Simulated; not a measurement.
`CSC(C)C` + `O[SiH](F)[NH][GeH3]` → `C[N]([GeH3])[SiH](O)F` + `CC(C)S`  (substitution at a C–S bond)

Calculated with an electronic-structure code (gas phase, PBE0-D4/def2-TZVP geometries, no zero-point term in ΔE). CCSD(T)/CBS is the MP2 limit (def2-TZVPP, def2-QZVPP) plus CCSD(T) − MP2 in def2-TZVPP, frozen cores. DFT in def2-TZVPP. B3LYP here is the variant with VWN-RPA as its local correlation; programs differ in this. For Ge outer-core shells are correlated without core-valence functions, which leaves a few kJ/mol of doubt a bond. Scalar relativity is left out up to krypton. Each species was taken in one conformer, which may not be the lowest.

`CSC(C)C`:

```xyz
15

C    -1.269   -1.223   -1.086
S    -1.161   -1.038    0.698
C     0.164    0.194    0.887
C     1.507   -0.308    0.387
C    -0.201    1.545    0.297
H    -1.552   -0.292   -1.579
H    -0.343   -1.605   -1.516
H    -2.057   -1.957   -1.264
H     0.210    0.290    1.977
H     2.294    0.414    0.626
H     1.503   -0.434   -0.698
H     1.765   -1.265    0.841
H    -1.156    1.901    0.687
H     0.570    2.284    0.536
H    -0.274    1.494   -0.792
```

`O[SiH](F)[NH][GeH3]`:

```xyz
11

O    -1.733   -0.793   -0.757
Si   -1.375    0.442    0.246
F    -2.206    0.376    1.608
N     0.268    0.385    0.670
Ge    1.671   -0.181   -0.387
H    -1.503   -1.682   -0.478
H    -1.831    1.650   -0.463
H     0.545    0.804    1.545
H     1.596   -1.706   -0.578
H     2.959    0.199    0.357
H     1.609    0.506   -1.761
```

`C[N]([GeH3])[SiH](O)F`:

```xyz
14

C    -1.467    0.149   -0.949
N    -0.221    0.044   -0.201
Ge    1.209    0.980   -0.912
Si   -0.165   -0.795    1.264
O     1.332   -1.430    1.425
F    -0.398    0.123    2.559
H    -1.862    1.171   -0.951
H    -2.233   -0.499   -0.514
H    -1.335   -0.164   -1.991
H     2.348    0.997    0.109
H     1.638    0.302   -2.227
H     0.716    2.406   -1.223
H    -1.253   -1.795    1.299
H     1.689   -1.488    2.312
```

`CC(C)S`:

Cartesian coordinates in Å:
```
C 0.071 -0.968 -0.910
C 0.428 0.301 -0.157
C -0.789 0.969 0.456
S 1.738 0.013 1.076
H 0.953 -1.422 -1.363
H -0.378 -1.702 -0.235
H -0.655 -0.752 -1.700
H 0.910 1.002 -0.847
H -1.526 1.206 -0.318
H -1.269 0.303 1.180
H -0.518 1.889 0.974
H 1.037 -0.840 1.843
```

```json
{"level": "r2SCAN-D4", "ΔE (kJ/mol)": "33.9", "difference from CCSD(T)/CBS": "1.4"}
{"level": "PBE0-D4", "ΔE (kJ/mol)": "32.3", "difference from CCSD(T)/CBS": "-0.2"}
{"level": "B3LYP-D4", "ΔE (kJ/mol)": "30.4", "difference from CCSD(T)/CBS": "-2.1"}
{"level": "ωB97X-V", "ΔE (kJ/mol)": "30.7", "difference from CCSD(T)/CBS": "-1.8"}
{"level": "ωB97M-V", "ΔE (kJ/mol)": "31.8", "difference from CCSD(T)/CBS": "-0.7"}
{"level": "B2PLYP", "ΔE (kJ/mol)": "31.8", "difference from CCSD(T)/CBS": "-0.7"}
{"level": "PBE", "ΔE (kJ/mol)": "32.2", "difference from CCSD(T)/CBS": "-0.3"}
{"level": "r2SCAN", "ΔE (kJ/mol)": "34.0", "difference from CCSD(T)/CBS": "1.5"}
{"level": "PBE0", "ΔE (kJ/mol)": "32.8", "difference from CCSD(T)/CBS": "0.3"}
{"level": "HF/def2-TZVPP", "ΔE (kJ/mol)": "31.7", "difference from CCSD(T)/CBS": "-0.8"}
{"level": "MP2/def2-TZVPP", "ΔE (kJ/mol)": "32.3", "difference from CCSD(T)/CBS": "-0.2"}
{"level": "SCS-MP2/def2-TZVPP", "ΔE (kJ/mol)": "30.4", "difference from CCSD(T)/CBS": "-2.1"}
{"level": "CCSD(T)/def2-TZVPP", "ΔE (kJ/mol)": "28.9", "difference from CCSD(T)/CBS": "-3.6"}
{"level": "HF/def2-QZVPP", "ΔE (kJ/mol)": "32.2", "difference from CCSD(T)/CBS": "-0.3"}
{"level": "HF/CBS(def2)", "ΔE (kJ/mol)": "32.3", "difference from CCSD(T)/CBS": "-0.2"}
{"level": "MP2/CBS(def2)", "ΔE (kJ/mol)": "35.9", "difference from CCSD(T)/CBS": "3.4"}
{"level": "CCSD(T)/CBS", "ΔE (kJ/mol)": "32.5", "difference from CCSD(T)/CBS": "0"}
```

Largest T1 diagnostic among the species: 0.012.

CCSD(T)/CBS has its own doubt, a few kJ/mol and more with outer-core shells, so smaller differences from it don't rank the levels.

Wall-clock times of runs on species here (11 to 15 atoms): PBE0-D4/def2-TZVPP single point (4 runs), 1.8 to 12 s each on 2 to 4 threads, plus one NVIDIA H100 GPU for one of the runs; B3LYP-D4/def2-TZVPP single point (4 runs), 2.8 to 11 s each on 2 to 4 threads, plus one NVIDIA H100 GPU for one of the runs; B97M-V/def2-TZVPP single point (3 runs), 4.6 to 13 s each on 2 to 4 threads; wB97M-V/def2-TZVPP single point (4 runs), 6 to 19 s each on 2 to 4 threads, plus one NVIDIA H100 GPU for one of the runs; PBE0-D4/def2-TZVP relaxation (4 runs), 10 to 95 s each on 2 to 4 threads, plus one NVIDIA H100 GPU for 2 of the runs; PBE0-D4/def2-TZVP vibrational analysis (3 runs), 93 s to 4.4 min each on 2 to 4 threads, plus one NVIDIA H100 GPU for one of the runs. They ran on AMD EPYC 7R13 or Arm Neoverse V1 (where recorded). Some hosts and some GPUs were shared, so the times are rough. The program was a development build.
